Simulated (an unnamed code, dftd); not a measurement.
Species: SiHF, charge 0, singlet. SiHF (SMILES F[SiH]).
B3LYP-D3(BJ)/def2-TZVP minimum from the unnamed code:
```xyz
3

Si    -0.2468    -0.3148     0.4521
H     -0.9813    -1.2112    -0.5591
F      0.4929     0.6243    -0.6411
```
Charge 0, spin multiplicity 1.

Wanted: enthalpy of formation at 298 K (by atomisation, with harmonic B3LYP-D3(BJ) thermal terms and the atoms' measured values of the G2/97 table; no spin-orbit terms), in kcal/mol. Open shells are spin-unrestricted; no spin-orbit coupling. Correlated methods leave the cores frozen. Rows without X2C or -DK are non-relativistic. CBS(X,Y): correlation extrapolated as X^-3, Hartree-Fock from the larger set (Q,5: extrapolated as (X+1)exp(-9√X)). A bracket is a step between two methods taken in the basis named. The functionals are non-relativistic, so their misses hold any scalar relativity. Double hybrids freeze cores in their MP2 part. '+ core + X2C': CCSD(T) terms for core correlation (cc-pwCVTZ, 1s frozen past Ne) and scalar relativity (cc-pVTZ-DK). For partners of very few electrons the exact lower level stands in for a higher one. The restricted determinant of HFSi (F[SiH], singlet) is unstable towards broken spin symmetry in at least one set run.

```tsv
level	program	enthalpy of formation at 298 K (kcal/mol)	difference against the last row
B2PLYP/def2-TZVPD	unnamed code	-34.5	4.0
B2GP-PLYP-D4/def2-TZVPD	unnamed code + dftd4	-33.7	4.8
CCSD(T)/cc-pV(D+d)Z	unnamed code	-12.0	26.5
CCSD(T)/cc-pV(5+d)Z	unnamed code	-37.4	1.1
CCSDT(Q)/cc-pV(D+d)Z	unnamed code	-12.4	26.1
CCSDT(Q)/cc-pV(T+d)Z	unnamed code	-30.2	8.3
CCSDT(Q)/cc-pV(Q+d)Z	unnamed code	-35.9	2.6
CCSDTQ/cc-pV(D+d)Z	unnamed code	-12.3	26.2
CCSD(T)/CBS(cc-pV(Q+d)Z,cc-pV(5+d)Z) + [CCSDT(Q) - CCSD(T)]/cc-pV(T+d)Z + core + X2C	unnamed code	-38.5	0.0
CCSD(T)/CBS(cc-pV(Q+d)Z,cc-pV(5+d)Z) + [CCSDT(Q) - CCSD(T)]/cc-pV(Q+d)Z + [CCSDTQ - CCSDT(Q)]/cc-pV(D+d)Z + core + X2C	unnamed code	-38.5	0.0
```
